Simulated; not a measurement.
Compare A (`CC[SiH2]C#N`) with its isomer B (`C#CN(C)[SiH3]`).

Computed with an electronic-structure code on PBE0-D4/def2-TZVP structures; ΔE is electronic, products minus reactants. CBS: MP2 limit from def2 TZ/QZ plus the TZ coupled-cluster correction, frozen cores. DFT in def2-TZVPP. B3LYP here is the variant with VWN-RPA as its local correlation; programs differ in this. One conformer a species, not always the lowest.

(1) Which is lower in electronic energy at CCSD(T)/CBS, and by how much? (Estimate.)

(2) Give E(B) − E(A) in kJ/mol with BLYP-D4, CCSD(T)/def2-TZVPP, B3LYP, CCSD/def2-TZVPP, B2PLYP, B3LYP-D4, CCSD(T)/def2-SVP. (An estimate is asked.)

(3) Does the order hold for the free energy at 298.15 K (harmonic terms from PBE0-D4)? (An estimate is asked.)

Largest T1 diagnostic: 0.012.

Answers

(1) The program gave: A, by 196.3 kJ/mol.

(2) Computed: BLYP-D4 181.3, CCSD(T)/def2-TZVPP 202.5, B3LYP 184.1, CCSD/def2-TZVPP 202.4, B2PLYP 192.5, B3LYP-D4 181.6, CCSD(T)/def2-SVP 204.0. None reverses the order clearly.

(3) The program gave: Yes: G(B) − G(A) = +188.0 kJ/mol, for one conformer each.

Leaving LDA and LC-ωPBE aside and taking each functional with its dispersion term where it has one, the values, not all of them listed here, spread over 13.3 kJ/mol, from CAM-B3LYP-D4 to ωB97X-V. LDA lies −29.7 kJ/mol from PBE without D4. In def2-TZVPP, CCSD(T) changes the Hartree–Fock value by +6.3 kJ/mol (the triples alone add +0.1 kJ/mol) and MP2 changes it by +5.0 kJ/mol.

Wall times of runs on species here (12 atoms): BLYP-D4/def2-TZVPP single point (2 runs), 2 to 2.6 s each; CAM-B3LYP-D4/def2-TZVPP single point (2 runs), 3.2 to 4.5 s each; wB97X-V/def2-TZVPP single point (2 runs), 6 to 7.5 s each; PBE0-D4/def2-TZVP vibrational analysis (2 runs), 2.2 to 2.6 min each. They ran on 4 threads of AMD EPYC 7R13 or Arm Neoverse V2 (where recorded). Some hosts were shared with other jobs. The program was a development build.
